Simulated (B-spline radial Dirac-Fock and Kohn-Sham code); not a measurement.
## Magnetic form factor of the 5f shell of Md¹⁸⁺

System: the Md¹⁸⁺ ion, [Xe] 4f14 5d10 5f3 6s2.

The run's input, task.json:

```json
{"items": [{
  "Z": 101,
  "q": 18,
  "cfg": [[1, 0, 2], [2, 0, 2], [2, 1, 6], [3, 0, 2], [3, 1, 6], [3, 2, 10], [4, 0, 2], [4, 1, 6], [4, 2, 10], [4, 3, 14], [5, 0, 2], [5, 1, 6], [5, 2, 10], [5, 3, 3], [6, 0, 2]],
  "A": 258,
  "rrms": 5.8921,
  "do": ["scatter"],
  "s": [0.0, 0.05, 0.1, 0.15, 0.2, 0.25, 0.3, 0.35, 0.4, 0.45, 0.5, 0.6, 0.7, 0.8, 0.9, 1.0, 1.1, 1.2, 1.4, 1.6, 1.8, 2.0, 2.5, 3.0, 3.5, 4.0, 5.0, 6.0],
  "pz": [0, 0.1, 0.2, 0.3, 0.4, 0.5, 0.6, 0.8, 1.0, 1.2, 1.4, 1.6, 1.8, 2.0, 2.5, 3.0, 4.0, 5.0, 7.0, 10.0, 15.0, 20.0, 30.0, 40.0, 60.0, 100.0],
  "hv_scatter": [2000, 5000, 8047.8, 10000, 20000, 30000, 100000, 1000000]
}]}
```

Run with: `python xray_run.py task.json out`

Method: relativistic Hartree-Fock (Dirac-Fock) wave functions, averaged over the configuration. Computed with a B-spline atomic structure program. ⟨j_K⟩ is the integral of the 5f radial density with the spherical Bessel function j_K(4πsr), s = sin θ/λ.

Hund's rules give S = 3/2, L = 6, J = 9/2 for 5f3, so g = 0.727, and the dipole approximation is F = ⟨j0⟩ + C₂⟨j2⟩ with C₂ = (2 − g)/g = 1.750.

```csv
s (Å⁻¹),⟨j0⟩,⟨j2⟩,⟨j4⟩,⟨j6⟩,F (dipole)
0,1.0000,0.0000,0.0000,0.0000,1.0000
0.05,0.9868,0.0053,0.0000,0.0000,0.9960
0.1,0.9481,0.0205,0.0002,0.0000,0.9841
0.15,0.8867,0.0443,0.0008,0.0000,0.9642
0.2,0.8066,0.0742,0.0023,0.0000,0.9365
0.25,0.7130,0.1075,0.0052,0.0001,0.9011
0.3,0.6114,0.1413,0.0100,0.0004,0.8586
0.35,0.5076,0.1726,0.0169,0.0010,0.8096
0.4,0.4064,0.1992,0.0259,0.0019,0.7550
0.45,0.3122,0.2194,0.0368,0.0035,0.6960
0.5,0.2280,0.2320,0.0492,0.0057,0.6340
0.6,0.0967,0.2344,0.0761,0.0129,0.5069
0.7,0.0165,0.2107,0.1008,0.0235,0.3853
0.8,-0.0204,0.1707,0.1185,0.0368,0.2783
0.9,-0.0271,0.1250,0.1266,0.0508,0.1916
1,-0.0166,0.0819,0.1248,0.0636,0.1266
1.1,0.0005,0.0465,0.1149,0.0736,0.0819
1.2,0.0176,0.0208,0.0995,0.0796,0.0540
1.4,0.0398,-0.0041,0.0631,0.0794,0.0325
1.6,0.0435,-0.0054,0.0315,0.0669,0.0340
```

Radial moments of the shell: ⟨r²⟩ = 0.7205, ⟨r⁴⟩ = 0.7746, ⟨r⁶⟩ = 1.144 in powers of bohr.
